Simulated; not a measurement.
A set of 12 reactions (carbene extrusion), with CCSD(T)/CBS values in kJ/mol:

| reaction | ΔE |
| --- | --- |
| `CC(F)OC(F)F` → `F[C]F` + `CC(O)F` | 248.2 |
| `CNC(O)(O)F` → `[CH2]` (triplet) + `NC(O)(O)F` | 403.6 |
| `C[CH2][InH][SH]` → `[CH2]` (triplet) + `[CH3][InH][SH]` | 425.2 |
| `COC(O)Br` → `[CH2]` (triplet) + `OC(O)Br` | 394.2 |
| `BrCC(Br)Br` → `BrC(Br)Br` + `[CH2]` (triplet) | 471.7 |
| `C[CH2][InH][O][SiH3]` → `[CH2]` (triplet) + `[CH3][InH][O][SiH3]` | 424.2 |
| `CC[Si](O)(F)F` → `[CH2]` (triplet) + `C[Si](O)(F)F` | 422.8 |
| `CC([SiH3])[SeH]` → `[CH2]` (triplet) + `[SiH3]C[SeH]` | 434.4 |
| `CC(=N)C=S` → `[CH2]` (triplet) + `N=CC=S` | 459.9 |
| `C[OH+][Al-]([Cl])([Cl])[Cl]` → `[CH2]` (triplet) + `[OH2+][Al-]([Cl])([Cl])[Cl]` | 396.5 |
| `C=[CH][Ga]([CH3])[Cl]` → `C=[CH][GaH][Cl]` + `[CH2]` (triplet) | 480.5 |
| `CC(CF)CF` → `CCCF` + `[CH]F` | 379.3 |

Program: an electronic-structure code. Geometries: PBE0-D4/def2-TZVP. ΔE: electronic, gas phase. CBS: MP2 limit from def2 TZ/QZ plus the TZ coupled-cluster correction, frozen cores. This one scheme is used for every species. Functionals use def2-TZVPP. HSE06 is defined as in plane-wave codes. Triplets are unrestricted, without spin–orbit coupling. def2 core potentials past Kr. For Br, Ga, In, Se outer-core shells are correlated without core-valence functions, which leaves a few kJ/mol of doubt a bond. Scalar relativity is left out up to krypton. Each species was taken in one conformer, which may not be the lowest.

Problem. Give the mean, mean absolute and largest difference (level minus CCSD(T)/CBS, kJ/mol) for: LDA (SPW92), PBE-D4, BLYP-D4, r2SCAN-D4, r2SCANh-D4, HSE06-D4, ωB97X-V, ωB97M-V, r2SCAN0, HSE06, HF/def2-SVP, CCSD(T)/def2-SVP, HF/def2-TZVPP, SCS-MP2/def2-TZVPP. (Estimate.)

Solution. The calculation gave: 
```
             level    mean  mean absolute  largest
       LDA (SPW92)    70.1           70.1     79.1
            PBE-D4     5.2            5.5     10.6
           BLYP-D4    -9.3            9.3    -18.4
         r2SCAN-D4   -16.9           22.9    -26.5
        r2SCANh-D4   -17.8           24.8    -28.1
          HSE06-D4     0.3            6.3     20.0
           ωB97X-V     9.6            9.6     15.8
           ωB97M-V     0.6            2.1      4.0
           r2SCAN0   -21.3           28.9    -32.9
             HSE06    -5.7           10.2     14.1
       HF/def2-SVP  -117.7          119.0   -155.9
  CCSD(T)/def2-SVP   -11.7           14.2    -29.8
     HF/def2-TZVPP  -129.1          129.1   -160.2
SCS-MP2/def2-TZVPP     2.5            2.6      5.2
```

The largest T1 diagnostic in the set is 0.018, for `[CH]F` (customary mark 0.02).

CCSD(T)/CBS is a level of theory with its own doubt, and the functionals carry their triple-zeta basis error, so these figures describe this set and don't rank the functionals.

Wall times of runs on species here (3 to 14 atoms): BLYP-D4/def2-TZVPP single point (27 runs), 0.45 to 8 s each on 2 to 4 threads, plus one NVIDIA H100 GPU for one of the runs; HSE06-D4/def2-TZVPP single point (2 runs), 3.3 to 3.5 s each on 2 to 4 threads; r2SCANh-D4/def2-TZVPP single point (27 runs), 0.81 to 15 s each on 2 to 4 threads, plus one NVIDIA H100 GPU for one of the runs; wB97X-V/def2-TZVPP single point (27 runs), 0.96 to 22 s each on 2 to 4 threads, plus one NVIDIA H100 GPU for one of the runs; PBE0-D4/def2-TZVP relaxation (27 runs), 2.4 s to 1.7 min each on 2 to 4 threads, plus one NVIDIA H100 GPU for 3 of the runs; PBE0-D4/def2-TZVP vibrational analysis (27 runs), 1.9 s to 4.9 min each on 2 to 4 threads, plus one NVIDIA H100 GPU for 3 of the runs. They ran on various AMD EPYC, Arm Neoverse and Intel Xeon processors (where recorded). Some hosts and some GPUs were shared, and the program was a development build.
